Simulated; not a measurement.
Ds, 110 electrons, occupied as [Rn] 5f14 6d9 7s1 (a chosen configuration; the ground configuration is not known). Calculated with a radial shooting solver on a logarithmic mesh with Libxc functionals: scalar-relativistic Kohn-Sham, LDA (Slater exchange, Perdew-Zunger correlation), spin-unpolarised, spherical densities, point nucleus.

Unscreened Slater integrals over Kohn-Sham orbitals (cm^-1). Empty in this configuration: 7p.

| integral | value |
|---|---|
| F0(6d,6d) | 102880 |
| F2(6d,6d) | 53039 |
| F4(6d,6d) | 34929 |
| F0(6d,7s) | 84688 |
| G2(6d,7s) | 31336 |
| F0(6d,6p) | 122210 |
| F2(6d,6p) | 57151 |
| G1(6d,6p) | 62457 |
| G3(6d,6p) | 39096 |
| F0(6d,5f) | 131990 |
| F2(6d,5f) | 36802 |
| F4(6d,5f) | 17907 |
| G1(6d,5f) | 12535 |
| G3(6d,5f) | 11077 |
| G5(6d,5f) | 8879.1 |
| F0(6d,7p) | 53235 |
| F2(6d,7p) | 15903 |
| G1(6d,7p) | 9205.1 |
| G3(6d,7p) | 6481.2 |
| F0(7s,7s) | 75421 |
| F0(7s,6p) | 92944 |
| G1(7s,6p) | 10053 |
| F0(7s,5f) | 97086 |
| G3(7s,5f) | 3730.4 |
| F0(7s,7p) | 51212 |
| G1(7s,7p) | 21563 |
| F0(6p,6p) | 160670 |
| F2(6p,6p) | 87887 |
| F0(6p,5f) | 188470 |
| F2(6p,5f) | 76393 |
| G2(6p,5f) | 37736 |
| G4(6p,5f) | 29879 |
| F0(6p,7p) | 54996 |
| F2(6p,7p) | 9170.0 |
| G0(6p,7p) | 1216.5 |
| G2(6p,7p) | 1658.8 |
| F0(5f,5f) | 263390 |
| F2(5f,5f) | 133950 |
| F4(5f,5f) | 89182 |
| F6(5f,5f) | 66225 |
| F0(5f,7p) | 55978 |
| F2(5f,7p) | 5009.5 |
| G2(5f,7p) | 986.72 |
| G4(5f,7p) | 885.88 |
| F0(7p,7p) | 41702 |
| F2(7p,7p) | 21389 |

Derived for the open shells (J is the average intra-shell exchange parameter used in DFT+U). 6d: Racah B = F2/49 - 5 F4/441 = 686.4 cm^-1, C = 35 F4/441 = 2772 cm^-1, C/B = 4.04, F4/F2 = 0.659, J = (F2 + F4)/14 = 6283 cm^-1.

Cost: the calculation behind this needed 0.23 s of wall time on one thread (processor not recorded).
